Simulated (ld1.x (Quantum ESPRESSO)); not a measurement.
## einsteinium (Es): ultrasoft pseudisation with LDA (PZ), fully relativistic reference atom.

```
Element                 : einsteinium
Generator               : ld1.x (Quantum ESPRESSO) 7.5
Type                    : ultrasoft
Functional              : LDA (PZ)
Relativity              : fully relativistic
Frozen core             : [Xe] 4f14 5d10
Valence charge          : 21
Reference configuration : 5f11 6s2 6p6 6d0 7s2 7p0
Partial waves           : 6s (bound): rcut 2.05, rcutus 2.60 bohr; 7s (bound): rcut 2.05, rcutus 2.60 bohr; 6p (bound): rcut 2.30, rcutus 2.40 bohr; 7p (bound, empty): rcut 2.30, rcutus 2.40 bohr; 6d (bound, empty): rcut 3.05, rcutus 4.10 bohr; 6d channel at 2.8 Ry: rcut 3.05, rcutus 4.10 bohr; 5f (bound): rcut 1.15, rcutus 1.50 bohr; 5f channel at 0.1 Ry: rcut 1.15, rcutus 1.50 bohr
Local potential         : all-electron potential smoothed inside 1.55 bohr (lloc = -1)
Core correction         : none
Augmentation charge     : PSQ, inside the norm-conserving radii
```

Open shells are filled in proportion to 2j + 1 (rel_dist='average').

All-electron outer shells of the reference configuration (LDA (PZ), scalar-relativistic, ld1.x):

| shell | level (eV) | outermost node (bohr) | outermost maximum (bohr) |
| --- | --- | --- | --- |
| 5p | -272.09 | 0.36 | 0.62 |
| 5d | -131.49 | 0.38 | 0.69 |
| 6s | -58.44 | 0.67 | 1.15 |
| 6p | -24.74 | 0.77 | 1.43 |
| 5f | -4.69 | 0.38 | 0.84 |
| 7s | -4.22 | 1.53 | 3.21 |
| 7p | -0.91 | 2.02 | 4.98 |
| 6d | -0.81 | 0.93 | 2.41 |

Task: Is a potential produced?

Result: No. ld1.x (Quantum ESPRESSO) 7.5 stopped with "compute_chi: n is too large": near the origin the numerical χ = (ε − T − V_loc)φ did not join its small-r series within 0.05 bohr.

Run time: the calculation behind this lasted 0.19 s of wall time on one thread (processor not recorded).
